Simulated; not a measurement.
Problem. Db4+, 101 electrons, occupied as [Xe] 4f14 5d10 5f14 6s1.75 6p6 6d1 7s0.25 (fractional occupations, a model configuration). All-electron calculation, scalar-relativistic Kohn-Sham, XLYP, spin-polarised, spherical densities, finite nucleus; open shells are filled with parallel spins first (spin-orbit coupling, left out, can overturn this in heavy ions); Fermi nuclear charge, rms radius 5.96 fm (estimated from 0.836 A^(1/3) + 0.57 fm). Program: a radial shooting solver on a logarithmic mesh with Libxc functionals. Some entries of the table are withheld. Estimate them.

orbital  occ.  eigenvalue (eV)  <1/r> (bohr^-1)  r(max) (bohr)
1s up       1        -161691.4            159.7       0.006213
1s down     1        -161691.4            159.7       0.006213
2s up       1        -31945.50            37.73        0.03880
2s down     1        -31945.45            37.73        0.03880
2p up       3        -25048.14            28.72        0.03476
2p down     3        -25048.10            28.72        0.03476
3s up       1        -8427.034            13.66         0.1111
3s down     1        -8427.009            13.66         0.1111
3p up       3        -6566.469            11.20         0.1176
3p down     3        -6566.444            11.20         0.1176
3d up       5        -5275.739            10.19        0.09688
3d down     5        -5275.705            10.19        0.09688
4s up       1        -2340.572            5.990         0.2463
4s down     1        -2340.525            5.990         0.2463
4p up       3        -1736.569            5.039         0.2703
4p down     3        -1736.520            5.039         0.2703
4d up       5        -1244.673            4.531         0.2727
4d down     5        -1244.617            4.531         0.2727
4f up       7        -763.6277            4.187         0.2315
4f down     7        -763.5754            4.187         0.2315
5s up       1        -592.4365            2.805         0.4961
5s down     1        -592.3387            2.804         0.4961
5p up       3        -395.5894            2.346         0.5604
5p down     3        -395.4947            2.346         0.5604
5d up       5        -222.7600            1.983         0.6208
5d down     5        -222.6334            1.984         0.6208
6s up       1        -125.1322            1.213          1.020
6s down  0.75        -124.6200            1.216          1.019
6p up       3         -77.3983           0.9386          1.241
6p down     3         -76.6482           0.9414          1.239
5f up       7         -64.8538            1.473         0.7214
5f down     7         -64.5577            1.477         0.7208
6d up       1         -39.4038           0.6474            (1)
7s up    0.25         -38.9443              (2)          2.315
6d down     0         -38.5923           0.6439            (3)
7s down     0         -38.4188              (4)          2.338
7p up       0         -28.1786           0.4069          2.926
6f up       0         -17.4673           0.3409          3.157

Solution. 
(1) 6d up r(max) (bohr): 1.671
(2) 7s up <1/r> (bohr^-1): 0.5101
(3) 6d down r(max) (bohr): 1.669
(4) 7s down <1/r> (bohr^-1): 0.5040

The calculation behind this took 0.52 s on one thread (processor not recorded).
